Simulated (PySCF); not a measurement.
C₂H₆ClGa (SMILES [CH3][Ga]([CH3])[Cl]), singlet, at a GFN2-xTB geometry (such geometries of metal compounds can be far from the true shape).

The PySCF input:
```python
from pyscf import gto, scf, dft

mol = gto.Mole()
mol.atom = '''
    Ga   -0.238826    0.100834   -0.140928
    C    -1.801463   -1.215728   -0.233938
    H    -1.489747   -2.112350   -0.776704
    H    -2.677611   -0.793048   -0.726654
    H    -2.077411   -1.521984    0.778831
    C    -0.065049    2.001846   -0.875734
    H     0.732351    2.031670   -1.623405
    H     0.216980    2.678727   -0.064580
    H    -0.987966    2.361123   -1.332046
    Cl    1.463887   -0.616864    0.868903
'''
mol.basis = '6-31g*'
mol.charge = 0
mol.spin = 0
mol.verbose = 4
mol.build()

mf = dft.RKS(mol)
mf.xc = 'bhandhlyp'
mf.kernel()
```

Question: What does this run give for the number of basis functions, Mulliken (on the basis functions themselves) charges in atom order, HOMO-LUMO gap, nuclear repulsion energy, dipole moment?

Answer: 
```yaml
number_of_basis_functions: 90
Mulliken (on the basis functions themselves) charges in atom order: Ga1 0.34, C2 -0.63, H3 0.19, H4 0.18, H5 0.19, C6 -0.63, H7 0.19, H8 0.19, H9 0.18, Cl10 -0.19
HOMO-LUMO gap: 8.53 eV
nuclear_repulsion_energy: 340.7055 Eh
dipole_moment: 2.48 D
```
